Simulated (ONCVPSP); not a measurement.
Before and after: ONCV potential for Rn

```
Element                 : radon
Generator               : ONCVPSP 4.0.1
Type                    : optimised norm-conserving Vanderbilt (ONCV)
Functional              : LDA (Perdew-Zunger)
Relativity              : scalar-relativistic
Frozen core             : [Xe] 4f14 5d10
Valence charge          : 8
Reference configuration : 6s2 6p4 (charge +2)
Partial waves           : 6s: rc 1.50 bohr, ncon 4, nbas 9, qcut 3.4 1/bohr, 1 projector; 6p: rc 1.60 bohr, ncon 3, nbas 6, qcut 4.2 1/bohr, 2 projectors, debl 2.4 Ha
Local potential         : polynomial inside 1.20 bohr (lpopt 5, dvloc0 2 Ha)
Core correction         : none
```

All-electron outer shells of the reference configuration (LDA (Perdew-Zunger), scalar-relativistic, ld1.x):

```tsv
shell	level (eV)	outermost node (bohr)	outermost maximum (bohr)
5p	-147.80	0.45	0.80
5d	-66.21	0.48	0.94
6s	-40.87	0.90	1.62
6p	-25.21	1.03	1.98
```

Change: s: rc 1.9.

Cutoffs: the cutoffs (Ha) at which the residual kinetic energy of the hardest occupied pseudo-wave falls to 1 and 0.1 mHa per electron; they do not see the model core or the augmentation charge, which bear on the density cutoff. Errors are all-electron minus pseudo energies relative to the spin-unpolarised reference configuration.

**Question.** What does the change do?

**Answer.** The potential gets harder (41 Ha and 84 Ha → 47 Ha and 84 Ha); both files keep a bound ghost (s); of the 4 tests that both files solve, the error grows in 0 and shrinks in 1 by more than 15 % and 0.3 meV (median size 27.6 → 24.9 meV).

| quantity | base | changed |
| --- | --- | --- |
| cutoff, loose | 41 Ha | 47 Ha |
| cutoff, tight | 84 Ha | 84 Ha |
| loose cutoff by channel | s 27 Ha, p 41 Ha | s 47 Ha, p 41 Ha |
| bound ghosts | s | s |
| GHOST(+) flags under 300 eV | p at 11.5 eV | p at 11.5 eV |
| error for 6s2 6p6, meV [ΔE -32.56 eV] | +45 | +46 |
| error for 6s2 6p5, meV [ΔE -20.62 eV] | +22 | +22 |
| error for 6s2 6p3, meV [ΔE 29.99 eV] | -7.8 | -6.7 |
| error for 6s1 6p6, meV [ΔE -5.53 eV] | +33 | +27 |
| p: phases at 1.62 bohr within 0.05 rad from the reference energy up to (Ha; the scan ends near 5) | 0.2 | 0.2 |

 A true bound ghost makes a file unfit for plane-wave use even where its test errors are small: the radial tests pick states by their node count and pass the ghost by.

Time and hardware: of two timed runs behind this, the shorter took 2.7 s of wall time and the longer 2.9 s, on one thread (processor not recorded).
